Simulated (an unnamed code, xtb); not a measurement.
**Two structures of C2H7BMg**

Structure X is a singlet given by its coordinates and structure Y is a singlet given by its coordinates. Both are isolated molecules in the gas phase, relaxed with BLYP-D3(BJ)/def2-SVP.

X (Å):

```yaml
atoms:
  - { symbol: C, position_ang: [-1.8680, -1.5805, 1.1083] }
  - { symbol: C, position_ang: [0.1956, 1.6013, -0.9062] }
  - { symbol: B, position_ang: [-0.5687, -2.1752, 1.5479] }
  - { symbol: Mg, position_ang: [-0.6499, -0.0195, 0.1272] }
  - { symbol: H, position_ang: [-2.4968, -0.9754, 1.7928] }
  - { symbol: H, position_ang: [-2.4389, -1.9892, 0.2498] }
  - { symbol: H, position_ang: [0.0477, -2.9422, 0.8203] }
  - { symbol: H, position_ang: [-0.0183, -1.7921, 2.5715] }
  - { symbol: H, position_ang: [1.1037, 1.9840, -0.3931] }
  - { symbol: H, position_ang: [0.4969, 1.3177, -1.9375] }
  - { symbol: H, position_ang: [-0.5156, 2.4504, -0.9942] }
```

Close contacts (Å): C1–B3 1.49, C1–Mg4 2.21, C2–Mg4 2.10, B3–Mg4 2.58, C1–H5 1.11, C1–H6 1.11, C2–H9 1.11, C2–H10 1.11, C2–H11 1.11, B3–H7 1.22, B3–H8 1.22.

Y (Å):

```xyz
11

C     0.7267   -0.0231   -0.8645
C    -1.6515    0.0568   -2.2278
B    -0.7329   -0.5598   -1.2009
Mg   -2.6103    1.2851   -0.7166
H     1.4587   -0.8340   -1.0847
H     1.0415    0.8699   -1.4449
H     0.8679    0.1924    0.2183
H    -1.1680   -1.4800   -0.5101
H    -2.5378   -0.5043   -2.5913
H    -1.2614    0.7726   -2.9811
H    -3.4717    2.3137    0.3282
```

Close contacts (Å): C1–B3 1.59, C2–B3 1.51, C2–Mg4 2.17, B3–Mg4 2.68, C1–H5 1.11, C1–H6 1.11, C1–H7 1.11, C2–H9 1.11, C2–H10 1.11, B3–H8 1.23, Mg4–H11 1.70.

Task: Estimate E(Y) − E(X) at the level CCSD(T)/def2-SVP + ΔMP2/def2-TZVPP.

Result: Calculated at CCSD(T)/def2-SVP + ΔMP2/def2-TZVPP: E(Y) − E(X) = −1.61 kcal/mol, so structure Y lies lower.

The same difference at several levels:

| level | geometry | E(Y) − E(X) (kcal/mol) | departure from the last row (kcal/mol) | job, with rough time for the two |
| --- | --- | --- | --- | --- |
| BLYP-D3(BJ)/def2-SVP | BLYP-D3(BJ)/def2-SVP | −3.33 | −1.71 | optimisation, 46 s |
| HF/def2-SVP | BLYP-D3(BJ)/def2-SVP | −5.74 | −4.13 | part of the CCSD(T) run |
| MP2/def2-SVP | BLYP-D3(BJ)/def2-SVP | −2.99 | −1.38 | part of the CCSD(T) run |
| CCSD(T)/def2-SVP | BLYP-D3(BJ)/def2-SVP | −3.37 | −1.76 | single point |
| CCSD(T)/def2-SVP + ΔMP2/def2-TZVPP | BLYP-D3(BJ)/def2-SVP | −1.61 |  | single point, 20 s |

None of the levels shown reverses the order. The largest departure from CCSD(T)/def2-SVP + ΔMP2/def2-TZVPP is that of HF/def2-SVP, 4.13 kcal/mol. A small imaginary or near-zero mode remains, so no thermal terms are given. Levels run at GFN2-xTB geometries aren't shown. The last row adds to CCSD(T) the change of the MP2 difference between the two basis sets, here +1.76 kcal/mol.

The correlated steps freeze 4 core orbitals; the last core shell of Mg is correlated, in a basis made for valence electrons. Codes used: unnamed code; the last row on 2 threads of Arm Neoverse V1 on a shared host.
